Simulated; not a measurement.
The moscovium anion Mc- inside a hard spherical wall (all orbitals vanish at R), configuration held at [Rn] 5f14 6d10 7s2 7p4 and not refilled when levels cross. All-electron calculation, scalar-relativistic Kohn-Sham, LDA (Slater exchange, Perdew-Wang correlation), spin-unpolarised, spherical densities, finite nucleus; Fermi nuclear charge, rms radius 6.1 fm (estimated from 0.836 A^(1/3) + 0.57 fm). Program: a radial shooting solver on a logarithmic mesh with Libxc functionals. Eigenvalues in eV, with the zero of energy where the potential of the charges vanishes at infinity; a dash marks a level that is unbound or too diffuse for the functional's potential to be trusted. A positive occupied level is held by the wall or, in an anion where self-interaction has pushed it up, behind a barrier. The pressure on the wall is -dE/dV.

[
 {"R (bohr)": "20", "E (hartree)": "-50402.6484", "kinetic (hartree)": "68361.556", "e(6p)": "-80.297", "e(6d)": "-16.055", "e(7s)": "-12.933", "e(7p)": "0.695", "e(7d, empty)": "2.656", "e(6f, empty)": "3.174", "pressure (GPa)": "0.000100"},
 {"R (bohr)": "15", "E (hartree)": "-50402.6481", "kinetic (hartree)": "68361.558", "e(6p)": "-80.235", "e(6d)": "-15.992", "e(7s)": "-12.872", "e(7p)": "0.746", "e(7d, empty)": "3.591", "e(6f, empty)": "4.601", "pressure (GPa)": "0.00225"},
 {"R (bohr)": "12", "E (hartree)": "-50402.6463", "kinetic (hartree)": "68361.567", "e(6p)": "-80.061", "e(6d)": "-15.819", "e(7s)": "-12.705", "e(7p)": "0.885", "e(7d, empty)": "4.585", "e(6f, empty)": "6.221", "pressure (GPa)": "0.0214"},
 {"R (bohr)": "10", "E (hartree)": "-50402.6407", "kinetic (hartree)": "68361.595", "e(6p)": "-79.713", "e(6d)": "-15.476", "e(7s)": "-12.378", "e(7p)": "1.163", "e(7d, empty)": "5.723", "e(6f, empty)": "8.049", "pressure (GPa)": "0.120"},
 {"R (bohr)": "8", "E (hartree)": "-50402.6171", "kinetic (hartree)": "68361.702", "e(6p)": "-78.798", "e(6d)": "-14.574", "e(7s)": "-11.536", "e(7p)": "1.920", "e(7d, empty)": "7.880", "e(6f, empty)": "11.162", "pressure (GPa)": "0.851"},
 {"R (bohr)": "7", "E (hartree)": "-50402.5808", "kinetic (hartree)": "68361.853", "e(6p)": "-77.859", "e(6d)": "-13.657", "e(7s)": "-10.696", "e(7p)": "2.751", "e(7d, empty)": "9.863", "e(6f, empty)": "13.627", "pressure (GPa)": "2.57"},
 {"R (bohr)": "5", "E (hartree)": "-50402.2541", "kinetic (hartree)": "68363.163", "e(6p)": "-73.513", "e(6d)": "-9.508", "e(7s)": "-6.973", "e(7p)": "7.408", "e(7d, empty)": "19.578", "e(6f, empty)": "22.681", "pressure (GPa)": "36.9"},
 {"R (bohr)": "4", "E (hartree)": "-50401.4523", "kinetic (hartree)": "68366.535", "e(6p)": "-67.724", "e(6d)": "-4.185", "e(7s)": "-1.910", "e(7p)": "15.079", "e(7d, empty)": "33.876", "e(6f, empty)": "32.484", "pressure (GPa)": "217"},
 {"R (bohr)": "3", "E (hartree)": "-50397.6353", "kinetic (hartree)": "68382.633", "e(6p)": "-52.041", "e(6d)": "10.374", "e(7s)": "14.550", "e(7p)": "40.798", "e(7d, empty)": "75.539", "e(6f, empty)": "55.918", "pressure (GPa)": "2150"},
 {"R (bohr)": "2.5", "E (hartree)": "-50390.3555", "kinetic (hartree)": "68411.717", "e(6p)": "-33.759", "e(6d)": "29.157", "e(7s)": "39.817", "e(7p)": "79.182", "e(7d, empty)": "129.94", "e(6f, empty)": "84.164", "pressure (GPa)": "8920"}
]

Run times: 10 timed runs behind this needed 0.19 to 0.26 s of wall time each (median 0.2 s), on one thread (processor not recorded).
